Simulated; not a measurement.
Values are calculated unless marked as measured or tabulated.
Rn, 86 electrons, occupied as [Xe] 4f14 5d8 6s2 6p6 5f2 (not the ground configuration).

Code: a radial shooting solver on a logarithmic mesh with Libxc functionals. Model: scalar-relativistic Kohn-Sham, PBE, spin-unpolarised, spherical densities, finite nucleus; Fermi nuclear charge, rms radius 5.6915 fm.

Energy parts (eV):
part                       energy
total                  -640641.67
kinetic                 734107.68
electron-nucleus      -1604970.59
Hartree                 241602.19
exchange-correlation    -11380.94

Orbitals (lengths in bohr, moments of r in powers of bohr):
| orbital | occ. | eigenvalue (eV) | <1/r> |
|---|---|---|---|
| 1s | 2 | -98577.38 | 109.2 |
| 2s | 2 | -17973.90 | 25.70 |
| 2p | 6 | -15251.86 | 22.18 |
| 3s | 2 | -4427.354 | 9.516 |
| 3p | 6 | -3657.208 | 8.506 |
| 3d | 10 | -2917.646 | 7.949 |
| 4s | 2 | -1074.290 | 4.123 |
| 4p | 6 | -821.9579 | 3.680 |
| 4d | 10 | -544.2146 | 3.319 |
| 4f | 14 | -241.4663 | 2.954 |
| 5s | 2 | -224.5269 | 1.802 |
| 5p | 6 | -149.9603 | 1.561 |
| 5d | 8 | -66.5082 | 1.259 |
| 6s | 2 | -35.7370 | 0.7467 |
| 6p | 6 | -18.8839 | 0.5933 |
| 5f | 2 | -0.4521 | 0.2213 |

The highest occupied level is 5f at -0.452 eV. Summed over all electrons, <r^2> = 272.5 bohr^2, which gives a Langevin (diamagnetic) susceptibility term of -216 x 10^-6 cm^3/mol. The electron density at the nucleus is 4.094e+06 e/bohr^3 (large components only). The density falls to 0.001 e/bohr^3 at r = 4.32 bohr.

Run on one thread of a shared host, so times are rough (Arm Neoverse N1): 0.31 s of CPU time, 0.31 s wall, 22 iterations on 2440 mesh points.
